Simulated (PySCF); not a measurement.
In(H)2(Me)(NH3) (CH8InN), SMILES N.[CH3][InH2] (of its parts, which are bonded in the computed structure), neutral, multiplicity 1.

Coordinates come from a PBE0-D3(BJ)/def2-SVP optimisation. The structure was generated by enumeration; whether it is a known compound was not checked. The def2 effective core potentials stand for the cores of In; spin–orbit coupling is left out.

Two levels are set side by side: PBE/def2-TZVP (PySCF) and CAM-B3LYP/def2-TZVP (PySCF). Same geometry, gas phase. Differences are taken from unrounded values.

```
quantity                     CAM-B3LYP    PBE  PBE minus CAM-B3LYP
---------------------------  ---------  -----  -------------------
orbital gap (eV)                  8.43   4.51                -3.92
highest occupied level (eV)      -8.13  -5.66                 2.48
lowest empty level (eV)           0.30  -1.15                -1.45
dipole moment (D)                 4.62   4.61                -0.01
mean polarisability (bohr³)       64.1   67.6                  3.5
```

PBE's occupied levels lie high since its potential decays too fast outside the molecule; exact exchange lowers them and widens the gap. PBE's more diffuse valence density responds more strongly to a field. Differences between two approximate levels are no errors against the true value.

Rough cost on one machine, each run with all the roots and properties that it gave: CAM-B3LYP against PBE within a factor of 2.
